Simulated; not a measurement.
Reactions of CH9AlSiSn, SMILES `[CH3][SnH]([AlH2])[SiH3]`.

Gas-phase electronic energies from the program, PBE0-D4/def2-TZVP geometries. CCSD(T)/CBS is the MP2 limit (def2-TZVPP, def2-QZVPP) plus CCSD(T) − MP2 in def2-TZVPP, frozen cores. def2 core potentials past Kr. For As, Sn outer-core shells are correlated without core-valence functions, which leaves a few kJ/mol of doubt a bond. Scalar relativity is left out up to krypton. One conformer a species, not always the lowest.

Question: Order these by ΔE at CCSD(T)/CBS, lowest first. (Estimate.)
A. `[CH3][SnH]([AlH2])[SiH3]` + `C[SiH2]N` → `C[SiH2][NH][AlH2]` + `[CH3][SnH2][SiH3]`
B. `[CH3][SnH]([AlH2])[SiH3]` + `CC(F)S` → `CC(F)S[SiH3]` + `[CH3][SnH2][AlH2]`
C. `[CH3][SnH]([AlH2])[SiH3]` + `FC1N[SiH2]1` → `F[C@H]1N[Si@@H]1[AlH2]` + `[CH3][SnH2][SiH3]`
D. `[CH3][SnH]([AlH2])[SiH3]` + `C[B](F)[AlH2]` → `F[B]([AlH2])[SiH3]` + `[CH3][SnH]([CH3])[AlH2]`
E. `[CH3][SnH]([AlH2])[SiH3]` + `[CH3][AlH][S]C` → `[CH3][AlH][S][SiH3]` + `[CH3][SnH]([CH3])[AlH2]`
F. `[CH3][SnH]([AlH2])[SiH3]` + `C[SiH2]BO` → `[CH3][SnH]([OH])[AlH2]` + `C[SiH2]B[SiH3]`
G. `[CH3][SnH]([AlH2])[SiH3]` + `C=CCO` → `C=CC[O][AlH2]` + `[CH3][SnH2][SiH3]`
H. `[CH3][SnH]([AlH2])[SiH3]` + `O[AsH]O` → `O[AsH][SiH3]` + `[CH3][SnH]([OH])[AlH2]`

Answer: G (-90.0 kJ/mol), E (-75.4 kJ/mol), A (-64.3 kJ/mol), B (-15.2 kJ/mol), H (+2.0 kJ/mol), C (+36.9 kJ/mol), D (+88.2 kJ/mol), F (+162.8 kJ/mol).

Largest T1 diagnostic: 0.015, for `F[C@H]1N[Si@@H]1[AlH2]`.

Wall times of runs on species here (6 to 13 atoms): PBE0-D4/def2-TZVPP single point (21 runs), 1.4 to 7 s each; MP2/def2-QZVPP single point (21 runs), 12 to 46 s each; PBE0-D4/def2-TZVP vibrational analysis (14 runs), 58 s to 4.3 min each; CCSD(T)/def2-TZVPP single point (21 runs), 38 s to 7.1 min each. They ran on 2 to 4 threads of various Arm Neoverse and Intel Xeon processors (where recorded). Some hosts were shared with other jobs. The program was a development build.
